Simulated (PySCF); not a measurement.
Molecule: SMILES O([C@@H]1[C@H](F)C1)[SiH3], C3H7FOSi.

Cartesian coordinates in Å; atom numbers follow the order of the lines, from 1:
```xyz
13

F     0.126    1.624    0.526
C    -0.758    1.071   -0.348
C    -1.803    0.168    0.214
C    -0.638   -0.409   -0.545
O     0.310   -1.104    0.170
Si    1.923   -0.690    0.371
H    -0.973    1.736   -1.191
H    -1.759    0.022    1.296
H    -2.802    0.162   -0.227
H    -0.825   -0.803   -1.552
H     2.165   -0.036    1.688
H     2.376    0.200   -0.741
H     2.681   -1.972    0.328
```

Spin–spin couplings on one PBE0-D3(BJ)/def2-SVP geometry, PySCF 2.14.0 with density-fitted response routines, gas phase, non-relativistic, equivalent pairs averaged (spin–dipole term only in couplings to heteroatoms); isotopes $^{29}$Si, $^{1}$H, $^{13}$C, $^{19}$F; basis pcJ-1.

Task: How do the couplings (Hz) change with the functional? Times are CPU seconds on shared hosts with different chips, so compare them loosely.

Result: 
```
functional  functions  $^{1}J$(Si6,H11)  $^{1}J$(C2,H7)  $^{1}J$(C4,H10)  $^{1}J$(C3,H9)  $^{1}J$(C3,H8)  $^{1}J$(F1,C2)  $^{1}J$(C3,C4)  core-s
        HF        236            -272.9           237.1            226.7           199.9           198.6          -160.3            41.9      30
       LDA        236            -193.1           160.8            152.6           133.8           130.9          -296.7             6.2      22
       PBE        236            -213.2           187.0            178.5           156.9           154.6          -309.5            13.0      32
       KT2        236            -241.7           201.9            193.0           167.9           165.1          -313.4             5.4      33
     B3LYP        236            -238.6           202.7            193.3           170.6           168.6          -282.2            17.9      38
      PBE0        236            -221.5           192.8            183.9           161.6           159.0          -275.7            17.2      40
     B97-2        236            -233.1           184.8            175.9           154.5           152.0          -267.8            16.2      43
 BHandHLYP        236            -251.4           215.7            205.8           181.7           179.5          -238.6            25.2      46
 CAM-B3LYP        236            -234.9           200.4            190.8           167.9           165.7          -264.4            18.2      60
```

Hardware used for the timed runs behind this: one thread of Arm Neoverse V1 or Arm Neoverse V2. The machines were shared with other jobs.
